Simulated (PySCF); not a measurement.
Cost against size for one kind of job: GIAO PBE0/pcSseg-1 NMR shielding, non-relativistic, gas phase in PySCF; work: shieldings, ring-centre shieldings, charges and field gradients. Hardware: an Arm Neoverse N1 with one thread, no GPU, on a shared host. The host was shared with other jobs, so the times are rough.

```
              species (SMILES)  atoms  electrons  basis functions  SCF cycles  wall time
                   C=Nc1cscc1C     15         66              178          14       41 s
           CC[N@H+]1[BH2-]COC1     19         56              179          13          ?
       [AsH3+][AlH2-][CH]1CCC1     18         82              193          11       51 s
           COC(=O)c1ccoc(=O)c1     17         80              217          16       72 s
CC#C[Si@@H]1C[SiH2][C@@H](F)C1     20         84              222          14       79 s
      OCCC1=C(CF)[SiH2][SiH2]1     20         86              222          14       84 s
```

Question: Estimate the withheld figures.

Answer: `CC[N@H+]1[BH2-]COC1`: 45 s.

---

Cost against size for one kind of job: GIAO PBE0/pcSseg-1 NMR shielding, non-relativistic, gas phase in PySCF 2.14.0, density-fitted response routines; work: shieldings, ring-centre shieldings, charges and field gradients. Hardware: an Arm Neoverse V2 with one thread, on a shared host. The host was shared with other jobs, so the times are rough. Peak memory is the resident size of the whole Python process, interpreter and libraries included.

```
         species (SMILES)  atoms  electrons  basis functions  SCF cycles  wall time  peak memory
         N[Si@@H]1CNCCCO1     20         72              203          14       34 s     0.97 GiB
       C#Cc1ccccc1S[SiH3]     18         86              224          14          ?            ?
     [SiH3]c1ccpc2ccccc12     20         92              246          14          ?            ?
C#CCC1C[CH2][GeH2][CH2]C1     23         94              247          12       66 s      1.1 GiB
CC#C[C@H]1CCC[CH2][GeH2]1     23         94              247          12          ?            ?
```

**Question.** Estimate the withheld figures.

**Answer.** `C#Cc1ccccc1S[SiH3]`: 46 s, 1.1 GiB; `[SiH3]c1ccpc2ccccc12`: 61 s, 1.1 GiB; `CC#C[C@H]1CCC[CH2][GeH2]1`: 65 s, 1.2 GiB.
